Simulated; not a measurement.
Dispersion coefficients C6 (hartree bohr^6) between ground-configuration atoms and ions, from the Casimir-Polder integral (3/pi) of alpha_A(iw) alpha_B(iw). All-electron calculation, scalar-relativistic Kohn-Sham, exchange-only LDA, spin-polarised, spherical densities, finite nucleus; open shells are filled with parallel spins first; Fermi nuclear charge, rms radius of each element as measured or else 0.836 A^(1/3) + 0.57 fm. Program: a radial shooting solver on a logarithmic mesh with Libxc functionals. Response by self-consistent Sternheimer equations with the Hartree and adiabatic exchange-only LDA kernel, the relativistic mass of each level held fixed and spin-orbit coupling left out.

C6         C       C+      C2+       C3+        C4+        C5+
C      61.78
C+     30.71    15.54
C2+    20.04    10.10    6.570
C3+    11.92    5.889    3.851     2.310
C4+  0.08654  0.04947  0.03140   0.01689  0.0008697
C5+  0.03359  0.01924  0.01222  0.006582  0.0003601  0.0001498

Static polarisabilities (bohr^3): C ([He] 2s2 2p2) 14.87, C+ ([He] 2s2 2p1) 6.375, C2+ ([He] 2s2) 4.254, C3+ ([He] 2s1) 2.980, C4+ ([He]) 0.009477, C5+ (1s1) 0.003653. The combination rule 2 Ca Cb / ((alpha_b/alpha_a) Ca + (alpha_a/alpha_b) Cb) gives 5.882 for C3+-C+, against 5.889 from the integral.

Cost: 6 timed runs behind this needed 0.06 to 0.23 s of wall time each (median 0.13 s), on one thread (processor not recorded).
